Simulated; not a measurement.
A set of 12 reactions (group exchange), with CCSD(T)/CBS values in kJ/mol:

```csv
reaction,ΔE
`Cl[CH2][GeH2][SeH]` + `CO[SiH](Cl)Cl` → `CO[Si](Cl)(Cl)[SeH]` + `Cl[CH2][GeH3]`,2.4
`C[N](C)[AlH][F]` + `BF` → `F[BH][AlH][F]` + `CNC`,139.8
`OC[BH][AlH][SH]` + CH₃OH → `[OH][AlH][SH]` + `CBCO`,-271.1
`[SiH]Cl` + `C#CCOC` → `C[Si]Cl` + `C#CCO`,-99.5
`[AlH2][O][SiH2]Br` + `OC/N=C\F` → `O[SiH](Br)[O][AlH2]` + `C/N=C\F`,-190.1
`Cl[CH2][GeH2][SeH]` + `N=C(N)N` → `[NH2][GeH2][CH2]Cl` + `N=C(N)[SeH]`,68.7
`ClB(Cl)[SeH]` + `O[SiH3]` → `O[SiH2][SeH]` + `ClBCl`,-9.1
`[SiH3][TeH]` + `[CH3][GeH3]` → `[GeH3][CH2][TeH]` + SiH₄,92.7
`CO[SiH2]C[SiH3]` + `[AlH3]` → `[AlH2][CH2][SiH3]` + `CO[SiH3]`,-2.3
`[CH3][GaH][GeH2][C]#N` + `CC(=N)F` → `[CH3][GaH][C](=N)F` + `[CH3][GeH2][C]#N`,34.0
`C[SiH](N)[GaH2]` + `[BH2][GeH2][Cl]` → `C[BH][GeH2][Cl]` + `N[SiH2][GaH2]`,-15.7
`[SiH3][SiH2]CS` + `B[SiH2]C` → `B[SiH2][SiH2][SiH3]` + `CCS`,9.9
```

Program: an electronic-structure code. Geometries: PBE0-D4/def2-TZVP. ΔE: electronic, gas phase. CCSD(T)/CBS adds triple-zeta CCSD(T) − MP2 to the extrapolated MP2 energy (def2 sets, frozen cores). This one scheme is used for every species. Double bonds are as drawn, so ΔE can hold a change between cis and trans. DFT in def2-TZVPP. B3LYP here is the variant with VWN-RPA as its local correlation; programs differ in this. def2 core potentials past Kr. For Br, Ga, Ge, Se, Te outer-core shells are correlated without core-valence functions, which leaves a few kJ/mol of doubt a bond. Scalar relativity is left out up to krypton. One conformer a species, not always the lowest. Close contacts that the SMILES don't draw, and that count in the energies: B···O 1.69 Å in `OC[BH][AlH][SH]`.

Problem. Give the mean, mean absolute and largest difference (level minus CCSD(T)/CBS, kJ/mol) for: PBE-D4, B2PLYP, PBE, PBE0, B3LYP, HF/def2-TZVPP, MP2/def2-TZVPP, SCS-MP2/def2-TZVPP, CCSD/def2-TZVPP, CCSD(T)/def2-TZVPP, HF/def2-QZVPP, MP2/def2-QZVPP, HF/CBS(def2), MP2/CBS(def2). (Estimate.)

Solution. The program gave:
```csv
level,mean,mean absolute,largest
PBE-D4,1.7,8.1,27.7
B2PLYP,0.6,2.7,-7.3
PBE,1.3,8.6,23.6
PBE0,2.2,7.9,-14.4
B3LYP,0.8,5.5,8.3
HF/def2-TZVPP,2.7,11.6,-39.6
MP2/def2-TZVPP,0.5,4.0,13.2
SCS-MP2/def2-TZVPP,1.2,4.2,9.0
CCSD/def2-TZVPP,1.4,2.0,6.4
CCSD(T)/def2-TZVPP,1.2,2.6,6.2
HF/def2-QZVPP,2.4,11.7,-41.8
MP2/def2-QZVPP,-0.3,4.1,12.4
HF/CBS(def2),2.4,11.7,-42.2
MP2/CBS(def2),-0.7,4.5,11.6
```

The largest T1 diagnostic in the set is 0.014, for `B[SiH2][SiH2][SiH3]` (customary mark 0.02).

CCSD(T)/CBS is a level of theory with its own doubt, and the functionals carry their triple-zeta basis error, so these figures describe this set and don't rank the functionals.

Wall-clock times of runs on species here (3 to 15 atoms): PBE-D4/def2-TZVPP single point (47 runs), 0.4 to 5.5 s each on 2 to 4 threads, plus one NVIDIA H100 GPU for 3 of the runs; CCSD(T)/def2-QZVPP single point (7 runs), 4.8 to 87 s each on 2 threads, plus one NVIDIA H100 GPU for 2 of the runs; PBE0-D4/def2-TZVP relaxation (47 runs), 1.1 s to 1.7 min each on 2 to 4 threads, plus one NVIDIA H100 GPU for 4 of the runs; PBE0-D4/def2-TZVP vibrational analysis (37 runs), 2.1 s to 4.5 min each on 2 to 4 threads, plus one NVIDIA H100 GPU for one of the runs. They ran on various AMD EPYC, Arm Neoverse and Intel Xeon processors (where recorded). Some hosts and some GPUs were shared with other jobs. The program was a development build.
